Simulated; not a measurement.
`C=C[Si](C)(O)F` and `C[Si](O)(F)[TeH]` differ in one atom or group.

PBE0-D4/def2-TZVP geometries, multiplicity 1. Each molecule was computed in one conformer, which needn't be the lowest.

Elements past krypton have def2 core potentials.  Spin–orbit coupling is left out; it splits and shifts lone-pair levels of the heavy atoms by tenths of an eV.

```csv
property,`C=C[Si](C)(O)F`
LUMO energy (PBE0/def2-TZVPP) / eV,-0.62
HOMO–LUMO gap (PBE0/def2-TZVPP) / eV,7.58
size of the dipole moment (B3LYP/def2-TZVPP) / D,1.61
HOMO energy (PBE0/def2-TZVPP) / eV,-8.21
HOMO–LUMO gap (PBE/def2-TZVPP) / eV,5.43
HOMO energy (PBE/def2-TZVPP) / eV,-7.05
```

Problem. What does the change do to each property? (Estimate.)

Solution. The program gave:
```
                                        property  `C[Si](O)(F)[TeH]`  shift
              LUMO energy (PBE0/def2-TZVPP) / eV               -0.61   0.01
            HOMO–LUMO gap (PBE0/def2-TZVPP) / eV                6.02  -1.56
size of the dipole moment (B3LYP/def2-TZVPP) / D                0.72  -0.89
              HOMO energy (PBE0/def2-TZVPP) / eV               -6.63   1.58
             HOMO–LUMO gap (PBE/def2-TZVPP) / eV                4.15  -1.28
               HOMO energy (PBE/def2-TZVPP) / eV               -5.57   1.48
```

Dipoles are sizes alone; their direction can turn.

B3LYP here is the variant with VWN-RPA as its local correlation; programs differ in this.

Positive LUMOs are unbound, so they and the gaps depend on the basis.

Wall times of runs on species here (10 to 13 atoms): PBE0-D4/def2-TZVPP single point (2 runs), 1.4 to 2.5 s each on 2 to 4 threads, plus one NVIDIA H100 GPU for one of the runs; PBE0-D4/def2-TZVP relaxation (2 runs), 16 to 35 s each on 2 to 4 threads, plus one NVIDIA H100 GPU for one of the runs. They ran on AMD EPYC 7R13 or AMD EPYC 9R14. The hosts and some GPUs were shared, and the program was a development build.
